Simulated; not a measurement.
Values are calculated unless marked as measured or tabulated.
Task: Bk2+, configuration [Rn] 5f9 (the NIST ground configuration). Code: a radial shooting solver on a logarithmic mesh with Libxc functionals. Model: Dirac Kohn-Sham, Slater X-alpha with alpha = 0.667, spin-unpolarised, spherical densities, finite nucleus; open shells are shared between the two j in proportion to 2j + 1; Fermi nuclear charge, rms radius 5.82 fm (estimated from 0.836 A^(1/3) + 0.57 fm).

Spin-orbit splittings of the eigenvalues, e(l+1/2) - e(l-1/2), with zeta = 2 splitting/(2l+1) and mean radii in bohr:

shell  occ.  splitting (eV)  zeta (eV)  <r> j=l-1/2  <r> j=l+1/2
2p        6            4991       3327      0.04178      0.05271
3p        6            1166      777.1       0.1271       0.1467
3d       10           229.3      91.71       0.1261       0.1318
4p        6               ?          ?       0.2910       0.3291
4d       10           56.33      22.53       0.3236       0.3346
4f       14           15.33      4.379       0.3191       0.3244
5p        6           79.03      52.69       0.6214       0.7023
5d       10           11.75      4.700       0.7743       0.8025
5f        9           1.465     0.4185        1.212        1.258
6p        6           12.21      8.142        1.489        1.755

Estimate the 4p splitting.

Result: 312.2 eV (zeta = 208.1 eV).

The calculation behind this took 0.27 s of wall time on one thread (processor not recorded).
